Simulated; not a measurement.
**Ligand exchange: CHBrCl2 + GeH2(CH3)I → CHCl2I + GeH2(CH3)Br**

Species: CHBrCl2 (bromodichloromethane) `ClC(Cl)Br`, singlet; GeH2(CH3)I, singlet; CHCl2I (dichloroiodomethane) `ClC(Cl)I`, singlet; GeH2(CH3)Br, singlet. The partners trade Br for I: C–Br and Ge–I bonds give way to C–I and Ge–Br.

Shapes, held fixed at every level: PBE0-D4/def2-TZVP. Programs: an electronic-structure code. The zero-point and thermal change to 298 K, harmonic and unscaled (PBE0-D4/def2-TZVP), is -0.3 kJ/mol.

```tsv
level	kind	ΔH(298 K) (kJ/mol)	less CCSD(T)/def2-TZVPP	core time (sum over the molecules)
SPW92/def2-TZVPP	LDA	-1.8	+5.3	14 s
PBE-D4/def2-TZVPP	GGA	-4.5	+2.6	24 s
BHLYP-D4/def2-TZVPP	global hybrid	-6.1	+1.0	33 s
PBE0-D4/def2-TZVPP	global hybrid	-3.6	+3.5	31 s
wB97X-V/def2-TZVPP	range-separated hybrid	-4.9	+2.2	75 s
CCSD(T)/def2-SVP	coupled cluster or CI	-1.3	+5.8	44 s
CCSD(T)/def2-TZVPP	coupled cluster or CI	-7.1	0.0	12 min
```

The highest level, CCSD(T)/def2-TZVPP, gives ΔH(298 K) = -7.1 kJ/mol; the levels span -7.1 to -1.3. The column of differences is taken from that level and isn't an error. No measured value is set beside it here. For atoms past krypton def2 sets carry core potentials with scalar relativity. Relativity is left out for Br, Ge. Outer-core shells of Br, Ge, I are correlated, in sets that cover them unevenly. Core time is wall time times threads, on shared x86 and Arm servers, and rough.

Time and hardware: 32 timed runs behind this (inputs of 5 to 8 atoms) took 0.85 to 85 s of wall time each (median 2.4 s), on 2 to 4 threads of various Arm Neoverse and Intel Xeon processors (where recorded). For example: PBE-D4/def2-TZVPP single point (4 runs), 1 to 2.2 s each; PBE0-D4/def2-TZVP vibrational analysis (4 runs), 32 to 85 s each. This isn't a like-for-like benchmark. Some hosts were shared with other jobs. The program was a development build.
